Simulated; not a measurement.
Reactions of `OBSCO`.

Isolated molecules relaxed with PBE0-D4/def2-TZVP; ΔE leaves out vibrations. CCSD(T)/CBS adds triple-zeta CCSD(T) − MP2 to the extrapolated MP2 energy (def2 sets, frozen cores). This one scheme is used for every species. Functionals use def2-TZVPP. B3LYP here is the variant with VWN-RPA as its local correlation; programs differ in this. For Br, Se outer-core shells are correlated without core-valence functions, which leaves a few kJ/mol of doubt a bond. Scalar relativity is left out up to krypton. Each species was taken in one conformer, which may not be the lowest.

| reaction | MP2/CBS(def2) (kcal/mol) | B3LYP-D4 (kcal/mol) | PBE0-D4 (kcal/mol) | CCSD(T)/CBS(def2) (kcal/mol) |
| --- | --- | --- | --- | --- |
| `OBSCO` + `PBS` → `OBBS` + `OCSP` | 27.5 | 25.5 | 26.5 | 26.3 |
| `OBSCO` + `[SiH3][SeH]` → `OC[SiH2][SeH]` + `OBS` | -4.6 | -4.3 | -4.3 | -4.7 |
| `OBSCO` + `BC[SiH3]` → `OBC[SiH3]` + `BSCO` | -6.0 | -6.2 | -6.4 | -6.4 |
| `OBSCO` + `C/C=C(\F)[SiH3]` → `CB(O)SCO` + `C=C(F)[SiH3]` | -7.9 | -7.2 | -7.5 | -7.9 |
| `OBSCO` + `CC[SiH2]S` → `CCBO` + `OCS[SiH2]S` | 1.5 | 1.5 | 1.4 | 1.6 |
| `OBSCO` + CH₄ → `CBO` + `OCS` | 20.8 | 20.4 | 20.5 | 19.7 |
| `OBSCO` + H₂O → `OBO` + `OCS` | -10.9 | -13.0 | -11.4 | -11.9 |
| `OBSCO` + `[SiH3]CCBr` → `OBCBr` + `OCSC[SiH3]` | 16.6 | 16.1 | 16.7 | 16.1 |

Largest T1 diagnostic: 0.016, for `PBS`.

Wall times of runs on species here (3 to 13 atoms): PBE0-D4/def2-TZVPP single point (24 runs), 0.2 to 7 s each on 2 to 4 threads, plus one NVIDIA H100 GPU for one of the runs; PBE0-D4/def2-TZVP vibrational analysis (20 runs), 0.8 s to 4.5 min each on 2 to 4 threads. They ran on various AMD EPYC, Arm Neoverse and Intel Xeon processors (where recorded). Some hosts and some GPUs were shared, so the times are rough. The program was a development build.
